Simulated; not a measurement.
Strength of the C–H bond: Si(CH3)Cl3 → Si(CH2)Cl3 + H

Species: Si(CH3)Cl3, singlet; Si(CH2)Cl3, doublet; H atom, doublet. 

Shapes, held fixed at every level: PBE0-D4/def2-TZVP. Programs: an electronic-structure code. The zero-point and thermal change to 298 K, harmonic and unscaled (PBE0-D4/def2-TZVP), is -29.2 kJ/mol.

(1) Estimate ΔH(298 K) of this reaction.

Results:

(1) The highest level, CCSD(T)/CBS estimate, gives ΔH(298 K) = +432.7 kJ/mol; the levels span +319.1 to +470.9. The column of differences is taken from that level and isn't an error. Hartree–Fock misses the correlation of the pair that is broken and comes out low. No measured value is set beside it here. Open shells run unrestricted unless RO is named. The CBS estimate extrapolates MP2 from def2-TZVPP and def2-QZVPP and adds CCSD(T) − MP2 in the triple-zeta set, cores frozen. Core time is wall time times threads, on shared x86 and Arm servers, and rough.

```csv
level,kind,ΔH(298 K) (kJ/mol),less CCSD(T)/CBS estimate,core time (sum over the molecules)
HF/def2-SVP,Hartree–Fock,+319.1,-113.6,–
SPW92/def2-TZVPP,LDA,+470.9,+38.2,11 s
r2SCAN-D4/def2-TZVPP,meta-GGA,+411.1,-21.6,46 s
wB97M-V/def2-TZVPP,range-separated hybrid,+431.4,-1.3,96 s
wB97X-V/def2-TZVPP,range-separated hybrid,+429.2,-3.5,74 s
MP2/def2-SVP,perturbation theory,+414.4,-18.3,–
CCSD(T)/def2-SVP,coupled cluster or CI,+416.3,-16.4,37 s
CCSD(T)/CBS estimate,coupled cluster or CI,+432.7,0.0,25 min
```

Timing: 18 of the runs behind this (inputs of 5 to 11 atoms) took 1.1 s to 1.8 min of wall time each (median 6.5 s), on 2 to 4 threads of AMD EPYC 7B13 or Intel Xeon Platinum 8488C (where recorded). Some hosts were shared with other jobs. The program was a development build.
